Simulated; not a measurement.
Pt+, configuration [Kr] 4d10 4f14 5s1.75 5p6 5d9 6p0.25 (fractional occupations, a model configuration). Calculated with a radial shooting solver on a logarithmic mesh with Libxc functionals: Dirac Kohn-Sham, BP86, spin-unpolarised, spherical densities, finite nucleus; open shells are shared between the two j in proportion to 2j + 1; Fermi nuclear charge, rms radius 5.427 fm.

Spin-orbit splittings of the eigenvalues, e(l+1/2) - e(l-1/2), with zeta = 2 splitting/(2l+1) and mean radii in bohr:

\begin{tabular}{lrrrrr}
shell & occ. & splitting (eV) & zeta (eV) & <r> j=l-1/2 & <r> j=l+1/2 \\ \hline
2p & 6 & 1729 & 1153 & 0.05906 & 0.06749 \\
3p & 6 & 380.1 & 253.4 & 0.1768 & 0.1923 \\
3d & 10 & 81.93 & 32.77 & 0.1676 & 0.1723 \\
4p & 6 & 90.54 & 60.36 & 0.4179 & 0.4517 \\
4d & 10 & 16.84 & 6.735 & 0.4617 & 0.4729 \\
4f & 14 & 3.458 & 0.9880 & 0.5121 & 0.5194 \\
5p & 6 & 15.03 & 10.02 & 1.033 & 1.132 \\
5d & 9 & 1.421 & 0.5686 & 1.580 & 1.647 \\
6p & 0.25 & 1.042 & 0.6946 & 3.358 & 3.715 \\
\end{tabular}

The calculation behind this took 0.24 s on one thread (processor not recorded).
